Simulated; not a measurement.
`N/C=C\[SiH2]I` and `N/C=C/[CH2][AlH2]` differ in one atom or group (the configuration at the double bond changes too).

PBE0-D4/def2-TZVP geometries, multiplicity 1. Each molecule was computed in one conformer, which needn't be the lowest.

Elements past krypton have def2 core potentials.

```tsv
property	`N/C=C\[SiH2]I`
size of the dipole moment (ωB97M-V/def2-TZVPP) / D	2.85
HOMO energy (B3LYP/def2-TZVPP) / eV	-6.28
HOMO–LUMO gap (B3LYP/def2-TZVPP) / eV	5.36
HOMO–LUMO gap (PBE0/def2-TZVPP) / eV	5.76
HOMO–LUMO gap (ωB97M-V/def2-TZVPP) / eV	9.75
HOMO energy (PBE/def2-TZVPP) / eV	-5.41
```

**Question.** Give the same properties after the change, and the shifts. (Best estimate.)

**Answer.** The calculation gave: 
```json
{"property": "size of the dipole moment (ωB97M-V/def2-TZVPP) / D", "`N/C=C/[CH2][AlH2]`": "2.33", "shift": "-0.52"}
{"property": "HOMO energy (B3LYP/def2-TZVPP) / eV", "`N/C=C/[CH2][AlH2]`": "-5.66", "shift": "0.62"}
{"property": "HOMO–LUMO gap (B3LYP/def2-TZVPP) / eV", "`N/C=C/[CH2][AlH2]`": "5.15", "shift": "-0.21"}
{"property": "HOMO–LUMO gap (PBE0/def2-TZVPP) / eV", "`N/C=C/[CH2][AlH2]`": "5.55", "shift": "-0.21"}
{"property": "HOMO–LUMO gap (ωB97M-V/def2-TZVPP) / eV", "`N/C=C/[CH2][AlH2]`": "9.17", "shift": "-0.58"}
{"property": "HOMO energy (PBE/def2-TZVPP) / eV", "`N/C=C/[CH2][AlH2]`": "-4.83", "shift": "0.58"}
```

With PBE0 the HOMO rises by 0.65 eV and the LUMO rises by 0.43 eV, so the gap narrows by about 0.22 eV. PBE moves the HOMO by 0.58 eV and ωB97M-V by 0.73 eV. Dipoles are sizes alone; their direction can turn.

B3LYP here is the variant with VWN-RPA as its local correlation; programs differ in this.

Spin–orbit coupling is left out; it splits and shifts lone-pair levels of the heavy atoms by tenths of an eV.

Positive LUMOs are unbound, so they and the gaps depend on the basis.

Wall times of runs on species here (11 to 13 atoms): PBE0-D4/def2-TZVPP single point (2 runs), 2.9 to 4.7 s each; B97M-V/def2-TZVPP single point, 6.5 s; wB97M-V/def2-TZVPP single point (2 runs), 9.5 to 17 s each; PBE0-D4/def2-TZVP relaxation (2 runs), 21 to 45 s each; PBE0-D4/def2-TZVP vibrational analysis, 2.7 min. They ran on 4 threads of Arm Neoverse V1 (where recorded). Some hosts were shared with other jobs. The program was a development build.
